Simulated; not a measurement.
Input (MP2/def2-TZVP):

Input:
```yaml
crystal:
  periodic: [false, false, false]
  atoms:
    - {symbol: C, position_ang: [-0.05316392, -0.04635286, -0.58158914]}
    - {symbol: O, position_ang: [-0.06242287, 0.00239196, 0.58918395]}
    - {symbol: H, position_ang: [0.81836650, 0.25898153, -1.22393672]}
basis:
  gaussian:
    orbitals: def2-TZVP
magnetization: {spin_polarized: true, initial_magnetization: 1}
correlation: {method: mp2, electrons: outside_noble_gas}
relax: {f_tol: 0.003, max_steps: 100}
```

Output:

```
Functional definition: HF
these checks for a lower state are left out or cut short: cluster_reference
integrals: 0.02 GiB planned
491 factors; integrals over basis functions are off by at most 3.8e-4 eV
mean field: 0.11 GiB planned
mean field evaluation 1: about -3081.3252 eV, gradient 2.0e1 eV
mean field evaluation 2: about -3081.3252 eV, gradient 2.0e1 eV
mean field evaluation 4: about -3082.9372 eV, gradient 2.2e0 eV
mean field evaluation 8: about -3082.9941 eV, gradient 4.1e-2 eV
mean field -3082.99410454 eV, -113.2979436135 hartree, gradient 1.6e-6 eV, S^2 0.765281; 0 other end points of the search recorded, 0 dependent functions left out
2 core orbitals not correlated
reference -3082.99410454 eV, -113.2979436135 hartree; 6, 5 occupied and 60, 61 virtual orbitals, 491 factors
densities: 0.10 GiB planned
second order -9.87873566 eV of doubles, -0.00000000 eV of singles
the calculation of the forces begins
relax step   1: F+E_penalty+E_count = -3092.87284020 eV  Δ(F+E_penalty+E_count) = +0.000e0 eV  max|allowed force component| = 9.494e-1 eV/Å  Δτ_max = 0.0000 Å  (55 SCF iters, accepted)
these checks for a lower state are left out or cut short: starts, cluster_reference, orbital_swaps, neighbouring_geometries, increment
integrals: 0.02 GiB planned
491 factors; integrals over basis functions are off by at most 3.8e-4 eV
mean field: 0.11 GiB planned
mean field evaluation 16: about -3082.9714 eV, gradient 6.5e-1 eV
mean field -3082.97310767 eV, -113.2971719925 hartree, gradient 6.3e-6 eV, S^2 0.765790; 0 other end points of the search recorded, 0 dependent functions left out
2 core orbitals not correlated
reference -3082.97310767 eV, -113.2971719925 hartree; 6, 5 occupied and 60, 61 virtual orbitals, 491 factors
densities: 0.10 GiB planned
second order -9.90392777 eV of doubles, -0.00000000 eV of singles
the calculation of the forces begins
relax step   2: F+E_penalty+E_count = -3092.87703544 eV  Δ(F+E_penalty+E_count) = -4.195e-3 eV  max|allowed force component| = 1.655e-1 eV/Å  Δτ_max = 0.0044 Å  (41 SCF iters, accepted)
these checks for a lower state are left out or cut short: starts, cluster_reference, orbital_swaps, neighbouring_geometries, increment
integrals: 0.02 GiB planned
491 factors; integrals over basis functions are off by at most 3.8e-4 eV
mean field: 0.11 GiB planned
mean field -3082.96956906 eV, -113.2970419513 hartree, gradient 1.3e-6 eV, S^2 0.765863; 0 other end points of the search recorded, 0 dependent functions left out
2 core orbitals not correlated
reference -3082.96956906 eV, -113.2970419513 hartree; 6, 5 occupied and 60, 61 virtual orbitals, 491 factors
densities: 0.10 GiB planned
second order -9.90766901 eV of doubles, -0.00000000 eV of singles
the calculation of the forces begins
mean field evaluation 32: about -3082.9696 eV, gradient 1.3e-6 eV
relax step   3: F+E_penalty+E_count = -3092.87723807 eV  Δ(F+E_penalty+E_count) = -2.026e-4 eV  max|allowed force component| = 1.237e-2 eV/Å  Δτ_max = 0.0018 Å  (39 SCF iters, accepted)
these checks for a lower state are left out or cut short: starts, cluster_reference, orbital_swaps, neighbouring_geometries, increment
integrals: 0.02 GiB planned
491 factors; integrals over basis functions are off by at most 3.7e-4 eV
mean field: 0.11 GiB planned
mean field -3082.96927408 eV, -113.2970311108 hartree, gradient 8.8e-6 eV, S^2 0.765862; 0 other end points of the search recorded, 0 dependent functions left out
2 core orbitals not correlated
reference -3082.96927408 eV, -113.2970311108 hartree; 6, 5 occupied and 60, 61 virtual orbitals, 491 factors
densities: 0.10 GiB planned
second order -9.90797456 eV of doubles, -0.00000000 eV of singles
the calculation of the forces begins
relax step   4: F+E_penalty+E_count = -3092.87724864 eV  Δ(F+E_penalty+E_count) = -1.057e-5 eV  max|allowed force component| = 7.396e-3 eV/Å  Δτ_max = 0.0006 Å  (31 SCF iters, accepted)
these checks for a lower state are left out or cut short: starts, cluster_reference, orbital_swaps, neighbouring_geometries, increment
integrals: 0.02 GiB planned
491 factors; integrals over basis functions are off by at most 3.8e-4 eV
mean field: 0.11 GiB planned
mean field -3082.96760343 eV, -113.2969697157 hartree, gradient 2.9e-6 eV, S^2 0.765880; 0 other end points of the search recorded, 0 dependent functions left out
2 core orbitals not correlated
reference -3082.96760343 eV, -113.2969697157 hartree; 6, 5 occupied and 60, 61 virtual orbitals, 491 factors
densities: 0.10 GiB planned
second order -9.90962279 eV of doubles, -0.00000000 eV of singles
the calculation of the forces begins
relax step   5: F+E_penalty+E_count = -3092.87722622 eV  Δ(F+E_penalty+E_count) = +2.241e-5 eV  max|allowed force component| = 3.059e-2 eV/Å  Δτ_max = 0.0014 Å  (40 SCF iters, rejected (line search))
these checks for a lower state are left out or cut short: starts, cluster_reference, orbital_swaps, neighbouring_geometries, increment
integrals: 0.02 GiB planned
491 factors; integrals over basis functions are off by at most 3.7e-4 eV
mean field: 0.11 GiB planned
mean field -3082.96905789 eV, -113.2970231658 hartree, gradient 5.8e-6 eV, S^2 0.765861; 0 other end points of the search recorded, 0 dependent functions left out
2 core orbitals not correlated
reference -3082.96905789 eV, -113.2970231658 hartree; 6, 5 occupied and 60, 61 virtual orbitals, 491 factors
densities: 0.10 GiB planned
second order -9.90819311 eV of doubles, -0.00000000 eV of singles
the calculation of the forces begins
relax step   6: F+E_penalty+E_count = -3092.87725099 eV  Δ(F+E_penalty+E_count) = -2.357e-6 eV  max|allowed force component| = 3.515e-5 eV/Å  Δτ_max = 0.0004 Å  (32 SCF iters, accepted)
these checks for a lower state are left out or cut short: cluster_reference
integrals: 0.02 GiB planned
491 factors; integrals over basis functions are off by at most 3.7e-4 eV
mean field: 0.11 GiB planned
mean field evaluation 64: about -3082.9614 eV, gradient 3.0e-1 eV
mean field -3082.96905789 eV, -113.2970231658 hartree, gradient 5.8e-6 eV, S^2 0.765861; 3 other end points of the search recorded, 0 dependent functions left out
2 core orbitals not correlated
reference -3082.96905789 eV, -113.2970231658 hartree; 6, 5 occupied and 60, 61 virtual orbitals, 491 factors
densities: 0.10 GiB planned
second order -9.90819311 eV of doubles, -0.00000000 eV of singles
the calculation of the forces begins
Total energy: -3092.87725099 eV, -113.6611425465 hartree
Atom 0 at    -0.052823    -0.046469    -0.587117 Å, force    -0.000032    -0.000014    -0.000035 eV/Å
Atom 1 at    -0.061748     0.002822     0.593007 Å, force     0.000024     0.000009     0.000003 eV/Å
Atom 2 at     0.817350     0.258668    -1.222232 Å, force     0.000008     0.000004     0.000032 eV/Å
Dipole moment:     0.202480     0.066402    -0.250780 e Å
Checks for a lower state left out: cluster_reference
```
